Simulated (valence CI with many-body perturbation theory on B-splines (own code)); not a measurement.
## E1 transitions of No21+

Level of theory: relativistic CI+MBPT: three valence electrons over a frozen Dirac-Fock core [Xe] 4f14 5d10, a basis of 7 s, 7 p, 7 d, 7 f, 4 g, 2 h functions for each j, with the one-electron correlation potential Σ1 (screened to all orders), the two-electron term Σ2, the three-electron term Σ3, Breit, model QED; selected single and double excitations, second order for the rest, scaled by the run's own slope (own B-spline code, finite nucleus).

No measured levels were compared; by estimate terms of the open shell hold to a few per cent of their energy, and close levels can change places; configurations with another count of f electrons can be misplaced by thousands of cm⁻¹. Excitations out of the core, of the other parity, are not computed and may begin above about 123 eV (a cautious bound); beyond it only levels of the ground parity were kept, without lifetimes.

Lines 201 to 250 of 494 in falling wavelength, among levels below 989300 cm⁻¹, chosen from the strongest by gf and those to the six lowest levels. Wavelengths and rates use the calculated energies, so an error of 3000 cm⁻¹ moves a line at 16.93 nm by 0.51 % and its rate by three times that or more. Electric multipoles are in the length gauge, E1 and E2 with the static RPA response of the core. Weak lines are less certain than strong ones. Lines between different terms over intervals too small for the method are left out, as are lines whose strength nearly cancels. Where a level lies close to another of its J and parity, the split of strength between their lines is uncertain. The highest levels of a list are the least certain.

Levels are named by their leading jj configuration (3d3/2^4 stands for four electrons in 3d with j = 3/2), which in mixed levels can hold well under half, so a name can repeat and another be missing. Letters in brackets count levels of one name in rising energy.

```tsv
λ vac (nm)	Upper	Lower	A (s⁻¹)	log gf	Branch %
16.93	(5f5/2 6s 6p3/2) J=7/2 [b]	(5f7/2 6s^2) J=7/2	2.03e+09	-1.16	1.4
16.92	(5f5/2 5f7/2 6p3/2) J=5/2 [c]	(5f7/2^2 6s) J=7/2	1.70e+10	-0.36	18.1
16.87	(5f7/2^2 6p3/2) J=7/2 [a]	(5f7/2^2 6s) J=5/2	1.56e+10	-0.27	16.8
16.87	(5f7/2^2 6p3/2) J=11/2 [a]	(5f7/2^2 6s) J=11/2	7.40e+09	-0.42	8.1
16.86	(5f5/2 5f7/2 6p3/2) J=11/2 [b]	(5f5/2 5f7/2 6s) J=13/2	3.65e+09	-0.73	4.0
16.84	(5f5/2^2 6p3/2) J=3/2 [b]	(5f5/2 5f7/2 6s) J=3/2 [a]	2.20e+10	-0.43	23.0
16.82	(5f7/2 6s 6p3/2) J=5/2 [a]	(5f7/2 6s^2) J=7/2	7.37e+08	-1.73	1.8
16.82	(5f5/2^2 6p3/2) J=7/2 [a]	(5f5/2^2 6s) J=9/2	1.72e+10	-0.23	18.3
16.82	(5f5/2 5f7/2 6p3/2) J=7/2 [a]	(5f5/2 5f7/2 6s) J=7/2 [b]	1.85e+10	-0.20	19.4
16.80	(5f5/2 5f7/2 6p3/2) J=1/2 [a]	(5f5/2 5f7/2 6s) J=3/2 [a]	5.79e+10	-0.31	62.2
16.80	(5f7/2^2 6p3/2) J=13/2	(5f7/2^2 6s) J=13/2	4.94e+10	0.47	53.6
16.79	(5f5/2 5f7/2 6p3/2) J=11/2 [c]	(5f5/2 5f7/2 6s) J=11/2 [b]	4.94e+10	0.40	52.2
16.78	(5f5/2 5f7/2 6p3/2) J=13/2 [b]	(5f5/2 5f7/2 6s) J=11/2 [b]	3.80e+10	0.35	41.3
16.78	(5f5/2 5f7/2 6p3/2) J=3/2 [a]	(5f5/2 5f7/2 6s) J=5/2 [a]	6.68e+10	0.05	70.3
16.78	(5f5/2 5f7/2 6p3/2) J=9/2 [a]	(5f5/2 5f7/2 6s) J=7/2 [a]	2.22e+10	-0.03	23.9
16.77	(5f5/2 5f7/2 6p3/2) J=7/2 [a]	(5f5/2 5f7/2 6s) J=5/2 [a]	1.38e+10	-0.33	14.5
16.77	(5f5/2^2 6p3/2) J=5/2 [a]	(5f5/2^2 6s) J=5/2	4.99e+09	-0.90	5.1
16.76	(5f5/2^2 6p3/2) J=9/2	(5f5/2^2 6s) J=9/2	5.03e+10	0.33	54.2
16.76	(5f7/2^2 6p3/2) J=9/2 [a]	(5f7/2^2 6s) J=9/2	2.27e+10	-0.02	24.2
16.76	(5f5/2 5f7/2 6p3/2) J=7/2 [b]	(5f5/2 5f7/2 6s) J=7/2 [b]	2.47e+10	-0.08	26.4
16.75	(5f5/2 5f7/2 6p3/2) J=9/2 [a]	(5f5/2 5f7/2 6s) J=9/2 [a]	1.41e+10	-0.23	15.2
16.74	(5f7/2^2 6p3/2) J=5/2 [a]	(5f7/2^2 6s) J=7/2	5.47e+10	0.14	58.2
16.73	(5f7/2^2 6p3/2) J=1/2	(5f7/2^2 6s) J=3/2	6.03e+10	-0.30	66.3
16.73	(5f5/2 6p1/2 6p3/2) J=5/2 [a]	(5f5/2 6s 6p1/2) J=3/2	1.38e+10	-0.46	11.7
16.72	(5f5/2 5f7/2 6p3/2) J=11/2 [a]	(5f5/2 5f7/2 6s) J=9/2 [a]	4.84e+10	0.39	52.9
16.72	(5f5/2 5f7/2 6p3/2) J=7/2 [a]	(5f5/2 5f7/2 6s) J=9/2 [b]	1.20e+10	-0.39	12.6
16.72	(5f5/2 5f7/2 6p3/2) J=5/2 [a]	(5f5/2 5f7/2 6s) J=7/2 [b]	3.10e+10	-0.11	32.6
16.72	(5f7/2^2 6p3/2) J=9/2 [b]	(5f7/2^2 6s) J=7/2	1.97e+10	-0.08	20.9
16.72	(5f5/2^2 6p3/2) J=3/2 [a]	(5f5/2^2 6s) J=5/2	1.42e+10	-0.62	15.0
16.71	(5f7/2^2 6p3/2) J=11/2 [b]	(5f7/2^2 6s) J=11/2	5.51e+10	0.44	58.6
16.70	(5f7/2^2 6p3/2) J=11/2 [a]	(5f7/2^2 6s) J=13/2	2.20e+09	-0.96	2.4
16.69	(5f5/2 5f7/2 6p3/2) J=11/2 [b]	(5f5/2 5f7/2 6s) J=9/2 [b]	5.76e+10	0.46	62.6
16.69	(5f5/2 5f7/2 6p3/2) J=3/2 [c]	(5f5/2 5f7/2 6s) J=1/2	3.17e+10	-0.28	34.4
16.68	(5f5/2 5f7/2 6p3/2) J=5/2 [a]	(5f5/2 5f7/2 6s) J=5/2 [a]	7.86e+09	-0.71	8.2
16.66	(5f7/2 6p1/2 6p3/2) J=7/2 [a]	(5f7/2 6s 6p1/2) J=7/2 [b]	5.13e+09	-0.77	4.5
16.66	(5f5/2 5f7/2 6p3/2) J=7/2 [b]	(5f5/2 5f7/2 6s) J=9/2 [b]	1.35e+10	-0.35	14.5
16.66	(5f7/2 6p1/2 6p3/2) J=9/2 [a]	(5f7/2 6s 6p1/2) J=7/2 [b]	3.62e+09	-0.82	3.1
16.65	(5f5/2 5f7/2 6p3/2) J=3/2 [b]	(5f5/2 5f7/2 6s) J=3/2 [b]	7.33e+09	-0.91	7.8
16.65	(5f5/2 5f7/2 6p3/2) J=9/2 [a]	(5f5/2 5f7/2 6s) J=11/2 [a]	1.71e+10	-0.15	18.3
16.62	(5f5/2 5f7/2 6p3/2) J=11/2 [a]	(5f5/2 5f7/2 6s) J=11/2 [a]	3.00e+10	0.17	32.8
16.62	(5f5/2 5f7/2 6p3/2) J=9/2 [c]	(5f5/2 5f7/2 6s) J=7/2 [b]	4.39e+10	0.26	47.7
16.61	(5f5/2^2 6p3/2) J=7/2 [a]	(5f5/2^2 6s) J=7/2	5.60e+10	0.27	59.4
16.61	(5f5/2^2 6p3/2) J=5/2 [a]	(5f5/2^2 6s) J=3/2	4.04e+09	-1.00	4.1
16.61	(5f7/2 6p1/2 6p3/2) J=7/2 [a]	(5f7/2 6s 6p1/2) J=5/2	2.48e+10	-0.09	21.5
16.61	(5f7/2^2 6p3/2) J=7/2 [a]	(5f7/2^2 6s) J=7/2	5.38e+10	0.25	58.1
16.60	(5f5/2 5f7/2 6p3/2) J=5/2 [b]	(5f5/2 5f7/2 6s) J=7/2 [b]	2.18e+10	-0.27	23.8
16.60	(5f7/2 6p1/2 6p3/2) J=5/2 [a]	(5f7/2 6s 6p1/2) J=5/2	4.74e+10	0.07	47.3
16.59	(5f5/2 5f7/2 6p3/2) J=1/2 [b]	(5f5/2 5f7/2 6s) J=1/2	3.39e+10	-0.55	36.1
16.58	(5f5/2 6p1/2 6p3/2) J=7/2 [a]	(5f5/2 6s 6p1/2) J=7/2	4.37e+10	0.16	47.1
16.57	(5f5/2 6p1/2 6p3/2) J=5/2 [a]	(5f5/2 6s 6p1/2) J=7/2	1.71e+10	-0.37	14.5
```

**Question.** How does gf follow from A for the line at 16.79 nm?

**Answer.** gf = 1.4992 × (2J+1)_upper × A / σ², with σ = 595567 cm⁻¹ and 2J+1 = 12: gf = 2.51.

Cost: the calculation behind this took 2.7 min of wall time on one thread of Intel Xeon at 2.3 GHz. The host was shared, so the time is rough.
